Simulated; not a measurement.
The numbers below are computed, except where a source is named.
Sn I, 50 electrons, occupied as [Kr] 4d9.5 5s2 5p2 5d0.5 (fractional occupations, a model configuration). Level of theory: scalar-relativistic Kohn-Sham, exchange-only B88, spin-unpolarised, spherical densities, point nucleus (a radial shooting solver on a logarithmic mesh with Libxc functionals).

Unscreened Slater integrals over Kohn-Sham orbitals (eV).

integral       value
F0(5d,5d)     1.6496
F2(5d,5d)    0.77979
F4(5d,5d)    0.49103
F0(5d,5p)     2.3009
F2(5d,5p)    0.34770
G1(5d,5p)    0.21487
G3(5d,5p)    0.12533
F0(5d,5s)     2.3156
G2(5d,5s)   0.073697
F0(5d,4d)     2.3305
F2(5d,4d)   0.071164
F4(5d,4d)   0.015831
G0(5d,4d)  0.0090255
G2(5d,4d)  0.0098334
G4(5d,4d)  0.0076323
F0(5p,5p)     8.2214
F2(5p,5p)     4.3160
F0(5p,5s)     9.1829
G1(5p,5s)     5.7927
F0(5p,4d)     10.516
F2(5p,4d)     2.6183
G1(5p,4d)    0.88751
G3(5p,4d)    0.77068
F0(5s,5s)     10.650
F0(5s,4d)     13.125
G2(5s,4d)     1.7601
F0(4d,4d)     22.742
F2(4d,4d)     11.394
F4(4d,4d)     7.4967

Derived for the open shells (J is the average intra-shell exchange parameter used in DFT+U). 4d: Racah B = F2/49 - 5 F4/441 = 0.1475 eV, C = 35 F4/441 = 0.5950 eV, C/B = 4.03, F4/F2 = 0.658, J = (F2 + F4)/14 = 1.349 eV. 5p: J = F2/5 = 0.8632 eV. 5d: Racah B = F2/49 - 5 F4/441 = 0.01035 eV, C = 35 F4/441 = 0.03897 eV, C/B = 3.77, F4/F2 = 0.630, J = (F2 + F4)/14 = 0.09077 eV.

Cost: the calculation behind this needed 0.15 s (wall time) on one thread (processor not recorded).
